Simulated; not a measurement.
`[CH3][AlH][CH]=O` + `BO` → `B[O][AlH][CH3]` + `C=O` at 600 K and 1 bar (ligand exchange at the Al–C bond).

Gas-phase electronic energies from the program, PBE0-D4/def2-TZVP geometries. CCSD(T)/CBS adds triple-zeta CCSD(T) − MP2 to the extrapolated MP2 energy (def2 sets, frozen cores). This one scheme is used for every species. One conformer a species, not always the lowest.

```json
{"species": "`[CH3][AlH][CH]=O`", "CCSD(T)/CBS energy (Eh)": "-396.26377", "H − E (kJ/mol)": "211.4", "S (J/(mol·K))": "430.0"}
{"species": "`BO`", "CCSD(T)/CBS energy (Eh)": "-101.80414", "H − E (kJ/mol)": "119.7", "S (J/(mol·K))": "267.1"}
{"species": "`B[O][AlH][CH3]`", "CCSD(T)/CBS energy (Eh)": "-383.73557", "H − E (kJ/mol)": "237.5", "S (J/(mol·K))": "438.0"}
{"species": "`C=O`", "CCSD(T)/CBS energy (Eh)": "-114.39408", "H − E (kJ/mol)": "92.5", "S (J/(mol·K))": "246.7"}
```

H − E and S are ideal-gas, rigid-rotor, harmonic terms from PBE0-D4/def2-TZVP, for one conformer and one mirror image of each species. 1 Eh = 2625.50 kJ/mol, R = 8.31446 J/(mol·K).

By hand: ΔE, ΔH, ΔS and ΔG.

ΔE = (-383.73557) + (-114.39408) − (-396.26377) − (-101.80414) = -0.06174 Eh = -162.1 kJ/mol. Δ(H − E) = 237.5 + 92.5 − 211.4 − 119.7 = -1.1, so ΔH = -163.2 kJ/mol. ΔS = 438.0 + 246.7 − 430.0 − 267.1 = -12.4 J/(mol·K). ΔG = -163.2 − 600 × (-12.4)/1000 = -155.8 kJ/mol.

By hand: the equilibrium constant, and the temperature at which ΔG would vanish if ΔH and ΔS stayed fixed.

log₁₀ K = −ΔG/(RT ln 10) = 13.6. ΔG = 0 at ΔH/ΔS = 13161 K, far beyond where these terms or the molecules hold.

The number of gas molecules stays the same, so ΔS is small and ΔH decides. A doubt of 5 kJ/mol in ΔE shifts log₁₀ K by 0.4 here. Other conformers and mirror images would add mixing entropy, several J/(mol·K) or more a flexible species. Modes under 60 cm⁻¹, often nearly free rotors, make the harmonic entropy too high. These are equilibria of isolated gas molecules and say nothing of rates. Largest T1 diagnostic: 0.015 (customary marks: 0.02 for closed shells, 0.045 for open ones).

Wall-clock times of runs on species here (4 to 10 atoms): PBE0-D4/def2-TZVP relaxation (4 runs), 3.9 s to 1.7 min each; PBE0-D4/def2-TZVP vibrational analysis (4 runs), 4 s to 2.2 min each. They ran on 2 threads of Arm Neoverse V1 (where recorded). Some hosts were shared, and the program was a development build.
